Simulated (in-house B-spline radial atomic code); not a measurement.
Successive ionisation energies of dubnium; each step leads to the configuration of the next row (after the last: [Kr] 4d10 4f6). Dirac energy differences include first-order Breit, QED and recoil terms. NIST's values go from ground level to ground level; the uncertainty of those that are theory runs from under 0.1 % in few-electron ions to several per cent in heavy many-electron ones. Computed with an all-electron radial atomic-structure program (B-spline basis): Dirac-Hartree-Fock, average of the configuration, finite nuclei.

For ions that NIST doesn't list, the configuration is carried over from the isoelectronic series.

| ion | configuration | ionisation energy (eV) | highest orbital | largest mean radius (bohr) |
| --- | --- | --- | --- | --- |
| Db46+ | [Kr] 4d10 4f13 | 2443.7 | 4f7/2 | 0.28604 |
| Db47+ | [Kr] 4d10 4f12 | ? | ? | ? |
| Db48+ | [Kr] 4d10 4f11 | 2611.2 | 4f7/2 | 0.28293 |
| Db49+ | [Kr] 4d10 4f10 | ? | ? | ? |
| Db50+ | [Kr] 4d10 4f9 | 2782.8 | 4f7/2 | 0.28055 |
| Db51+ | [Kr] 4d10 4f8 | 2870.1 | 4f7/2 | 0.27936 |
| Db52+ | [Kr] 4d10 4f7 | 2958.4 | 4f7/2 | 0.27818 |

(1) Fill in the row of Db47+.

(2) Fill in the row of Db49+.

Results:

(1) ionisation energy (eV): 2526.9; highest orbital: 4f7/2; largest mean radius (bohr): 0.28448.

(2) ionisation energy (eV): 2696.4; highest orbital: 4f7/2; largest mean radius (bohr): 0.28174.

Cost: 8 timed runs behind this took 0.75 to 1.4 s of wall time each (median 0.88 s), on one thread (processor not recorded).
